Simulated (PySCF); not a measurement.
Gas-phase XPS of `FC(F)(F)CC1[CH2][GeH2][CH2]1`, computed

Compound: C₅H₉F₃Ge.
Structure used (PBE0-D3(BJ)/def2-SVP), in Å, numbered top down from 1:
```xyz
18
C5H9F3Ge angstrom
F     -2.2615   -0.4588   -1.7888
C     -2.3814   -0.3838   -0.4575
F     -3.5736    0.1666   -0.1990
F     -2.4151   -1.6405    0.0050
C     -1.2689    0.4086    0.1747
C      0.1175   -0.1955   -0.0035
C      0.7037   -0.2110   -1.4392
Ge     2.4987   -0.0286   -0.6358
C      1.2373    0.5343    0.7790
H     -1.3082    1.4256   -0.2474
H     -1.5116    0.4902    1.2457
H      0.0781   -1.2382    0.3568
H      0.4341   -1.0694   -2.0675
H      0.4473    0.7119   -1.9847
H      3.4913    0.9984   -1.2112
H      3.2182   -1.3605   -0.3532
H      1.3698    0.2367    1.8283
H      1.1039    1.6281    0.7372
```

Method: delta-SCF UKS SCAN, pcX-2 on the ionised atom, pcseg-1 elsewhere, spin-free X2C in PySCF 2.14.0. Binding energies are ΔSCF values: E(core-ionised, relaxed orbitals) − E(ground state) at a fixed geometry, referred to the vacuum level.

Task: Give the core binding energies atom by atom.

Result: 
```json
{"atom(s)": "C7/C9", "environment": "sp3 carbon bound to germanium", "level": "C 1s", "binding energy (eV)": "290.07", "above the level's lowest (eV)": "0.00", "count": "2"}
{"atom(s)": "C6", "environment": "four-membered-ring carbon", "level": "C 1s", "binding energy (eV)": "291.05", "above the level's lowest (eV)": "+0.98", "count": "1"}
{"atom(s)": "C5", "environment": "chain CH2 carbon", "level": "C 1s", "binding energy (eV)": "291.37", "above the level's lowest (eV)": "+1.30", "count": "1"}
{"atom(s)": "C2", "environment": "CF3 carbon", "level": "C 1s", "binding energy (eV)": "297.97", "above the level's lowest (eV)": "+7.90", "count": "1"}
{"atom(s)": "F1/F3/F4", "environment": "fluorine of a CF3 group", "level": "F 1s", "binding energy (eV)": "693.70", "above the level's lowest (eV)": "0.00", "count": "3"}
```

Lowest listed C 1s: C7/C9, bonded to C, 2 H and Ge. Highest, 7.90 eV above it: C2, bonded to 3 F and C. The widest gap between neighbouring values is 6.60 eV, between 291.37 and 297.97 eV. Summing the Pauling electronegativity differences to the bonded atoms, each weighted by its formal bond order, gives -1.24 for the lowest site and +4.29 for the highest; no listed site has a larger sum than the highest.

Task: What is the longest wavelength that can ionise F 1s of F1/F3/F4 vertically?

Result: λ = hc/E = 12398.42 eV Å / 693.70 eV = 17.873 Å.

Task: Which photon energy gives electrons from F 1s of F1/F3/F4 a kinetic energy of 50 eV, and what is their de Broglie wavelength?

Result: hν = 693.70 + 50 = 743.70 eV, recoil neglected; λ = 12.264 Å/√(E/eV) = 1.73 Å.

Topologically equivalent atoms share the value of their first member; where this conformer doesn't relate them by symmetry, their own values could differ. No level of germanium is listed. One conformer (not necessarily the lowest) at the PBE0-D3(BJ)/def2-SVP geometry, without solvent, vibrations or thermal averaging.

Cost: the PySCF run behind this (18 atoms in its input) took 3.2 min of wall time on one thread of Arm Neoverse N1, with a peak memory of 0.68 GiB. The host was shared, so the time is rough.
